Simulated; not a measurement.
Relaxation path of SiH(Me)3 (intended: SMILES C[SiH](C)C) (positions of Si1 and C3 exchanged). Level of theory: PBE0/def2-TZVP, restricted as run.

```xyz
14

Si     1.7722    -0.1186    -0.2928
C     -0.9232     1.3875    -0.6772
C      0.0606     0.2238     0.4637
C     -0.8884    -1.4131     0.6701
H      0.2312     0.8607     1.7841
H     -1.0807     0.9475    -1.6584
H     -1.9012     1.6125    -0.2610
H     -0.4043     2.3305    -0.8209
H      2.3639    -0.7681     0.3456
H      1.6943    -0.6004    -1.2646
H      2.3324     0.8014    -0.4312
H     -1.0095    -1.9284    -0.2791
H     -1.8802    -1.2462     1.0797
H     -0.3671    -2.0891     1.3421
```
Charge 0, spin multiplicity 1.

Energy above the end point at the optimiser's evaluations (trial steps that it rejected included):

(evaluation, kcal/mol): (1, 274.92); (2, 93.45); (3, 24.63); (4, 2.23); (5, 1.19); (6, 0.07); (7, 0.01); (8, 0.00); (9, 0.00)

Distances along the way (Å):

```
evaluation  Si1–C2  Si1–C4  Si1–H5  C3–H9
----------  ------  ------  ------  -----
1             3.11    3.11    2.77   2.51
2             3.00    3.00    2.58   2.65
4             2.79    2.79    2.45   2.82
5             2.75    2.75    2.39   2.72
7             2.82    2.82    2.43   2.79
9             2.82    2.82    2.43   2.79
```

Outcome: the exchange itself gives the connectivity of isopropylsilane, SMILES CC(C)[SiH3], and the relaxation keeps it (the tabulated pairs, bonded in the intended structure, stay unbonded throughout); minimum (Cs). Another start of this set ends 23.8 kcal/mol lower at this level (the intended structure, SMILES C[SiH](C)C; C3v).
